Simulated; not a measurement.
The radium ion Ra+, 87 electrons, occupied as [Rn] 7s1 (the NIST ground configuration).

Method: Dirac Kohn-Sham, PBEsol, spin-unpolarised, spherical densities, point nucleus; computed with a radial shooting solver on a logarithmic mesh with Libxc functionals.

Energy parts (hartree):
total: -25043.7157
kinetic: 30039.8066
electron-nucleus: -64080.7341
Hartree: 9432.3659
exchange-correlation: -435.1542

Orbitals (lengths in bohr, moments of r in powers of bohr):
| orbital | occ. | eigenvalue (hartree) | <1/r> | <r> |
|---|---|---|---|---|
| 1s1/2 | 2 | -3821.740 | 113.8 | 0.01455 |
| 2s1/2 | 2 | -701.7788 | 28.48 | 0.06043 |
| 2p1/2 | 2 | -675.6214 | 28.39 | 0.04921 |
| 2p3/2 | 4 | -562.6146 | 21.64 | 0.05891 |
| 3s1/2 | 2 | -174.1864 | 10.40 | 0.1572 |
| 3p1/2 | 2 | -162.3414 | 10.30 | 0.1480 |
| 3p3/2 | 4 | -136.6185 | 8.521 | 0.1656 |
| 3d3/2 | 4 | -117.5980 | 8.425 | 0.1432 |
| 3d5/2 | 6 | -112.2652 | 8.051 | 0.1484 |
| 4s1/2 | 2 | -42.86669 | 4.444 | 0.3437 |
| 4p1/2 | 2 | -37.61354 | 4.332 | 0.3430 |
| 4p3/2 | 4 | -31.06147 | 3.718 | 0.3787 |
| 4d3/2 | 4 | -22.61841 | 3.533 | 0.3780 |
| 4d5/2 | 6 | -21.40192 | 3.402 | 0.3889 |
| 4f5/2 | 6 | -10.34646 | 3.112 | 0.3851 |
| 4f7/2 | 8 | -10.04399 | 3.062 | 0.3907 |
| 5s1/2 | 2 | -9.07801 | 1.930 | 0.7321 |
| 5p1/2 | 2 | -7.12522 | 1.814 | 0.7679 |
| 5p3/2 | 4 | -5.68446 | 1.590 | 0.8495 |
| 5d3/2 | 4 | -2.85883 | 1.352 | 0.9793 |
| 5d5/2 | 6 | -2.65457 | 1.304 | 1.011 |
| 6s1/2 | 2 | -1.48778 | 0.7860 | 1.675 |
| 6p1/2 | 2 | -0.97093 | 0.6824 | 1.908 |
| 6p3/2 | 4 | -0.76126 | 0.5935 | 2.159 |
| 7s1/2 | 1 | -0.28317 | 0.2933 | 4.284 |
| 6d3/2 | 0 | -0.23237 | 0.3648 | 3.481 |
| 6d5/2 | 0 | -0.21994 | 0.3490 | 3.628 |
| 7p1/2 | 0 | -0.18774 | 0.2371 | 5.260 |
| 7p3/2 | 0 | -0.16347 | 0.2136 | 5.822 |

The highest occupied level is 7s1/2 at -7.705 eV. For comparison, the ionisation energy in NIST's Atomic Spectra Database is 10.147 eV (measured). In exact Kohn-Sham theory the highest level is minus the ionisation energy, but local and semilocal functionals leave it too shallow, through self-interaction and a potential that decays too fast; potentials with the right tail come closer. Summed over all electrons, <r^2> = 79.04 bohr^2, which gives a Langevin (diamagnetic) susceptibility term of -62.6 x 10^-6 cm^3/mol. The density falls to 0.001 e/bohr^3 at r = 4.78 bohr.

Beside tabulated values, note that spin-unpolarised runs miss the spin-polarisation part of the exchange energy of open shells.

Run time: the run behind this took 0.3 s (wall time) on one thread (processor not recorded).
